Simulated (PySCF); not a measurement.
**Peak assignment**

Cartesian coordinates in Å; atom numbers follow the order of the lines, from 1:
```xyz
14

C     2.3747   -1.0561    0.1767
C     1.4941   -0.2490    0.0619
C     0.4347    0.6791   -0.0844
C     0.5846    1.9769    0.1707
C    -0.8757    0.1183   -0.5679
Cl   -0.7021   -0.5355   -2.2314
C    -1.3901   -1.0122    0.3220
F    -2.6405   -1.3641   -0.0034
F    -1.4324   -0.6182    1.6067
F    -0.6525   -2.1196    0.2812
H     3.1487   -1.7564    0.2825
H     1.5284    2.3682    0.5067
H    -0.2251    2.6754    0.0520
H    -1.6476    0.8926   -0.5954
```

- PBE0/pcSseg-1 with gauge-including orbitals
- GFN2-xTB geometry
- program: PySCF
- relativity neglected, fast rotation and ring inversion assumed for equivalent nuclei, no solvent model, one conformer

Referencing at the same level of theory: ¹³C, ¹H vs TMS.

Task: Assign these signals to the numbered atoms. ¹³C{¹H} NMR (computed): δ 139.0, 133.2, 132.8, 95.0, 82.8, 68.7.

Result: 
```tsv
δ (ppm)	atoms	environment	reason
139.0	C4	terminal =CH2 carbon	an sp2 carbon of a C=C bond
133.2	C3	fully substituted alkene carbon	an sp2 carbon of a C=C bond
132.8	C7	CF3 carbon	3 electronegative neighbours deshield it
95.0	C1	terminal alkyne carbon	sp carbons lie upfield of alkene carbons because the cylindrical π system leaves one tensor component strongly shielded
82.8	C2	alkyne carbon	sp carbons lie upfield of alkene carbons because the cylindrical π system leaves one tensor component strongly shielded
68.7	C5	allylic sp3 CH bonded to Cl	deshielded by the electronegative neighbour
```

C3 and C7 lie closer than the usual error of such a calculation, so a measured spectrum could show them in the other order.

Task: Assign these signals to the numbered atoms. ¹H NMR (300 MHz, computed): δ 6.19 (m, 1H), 6.08 (m, 1H), 4.52 (m, 1H), 2.95 (s, 1H).

Result: 
| δ (ppm) | atoms | environment | reason |
| --- | --- | --- | --- |
| 6.19 | H12 | hydrogen on a terminal =CH2 carbon | olefinic region |
| 6.08 | H13 | hydrogen on a terminal =CH2 carbon | – |
| 4.52 | H14 | hydrogen on an allylic sp3 CH bonded to Cl | its carbon carries Cl, hence the downfield position |
| 2.95 | H11 | hydrogen on a terminal alkyne carbon | it lies on the axis of the triple bond, in its shielding cone |

H12 and H13 lie closer than the usual error of such a calculation, so a measured spectrum could show them in the other order.

Carbons that carry Cl, above all several Cl atoms, come out too deshielded, partly because spin–orbit coupling is missing. Splittings by ¹⁹F in the carbon and heteronuclear signals aren't shown, as no couplings were computed. Shifts are as computed. Against solution values, carbons near 30 ppm lie about +3 ppm off and those near 130 ppm about +5 ppm; carbons on Cl a further +6 ppm. Of 1211 compounds with measured shifts, 218 miss one by over three times the rms of a fit or turn the order of signals round; such compounds aren't used in these exercises. Multiplicities follow the n + 1 count of equivalent neighbours, as no J values were calculated; m marks all less simple cases, F and P coupling included.

Cost: the PBE0/pcSseg-1 NMR shielding run behind this (14 atoms in its input) needed 42 s of wall time on one thread of Arm Neoverse V1, with a peak memory of 0.86 GiB. The host was shared with other jobs.
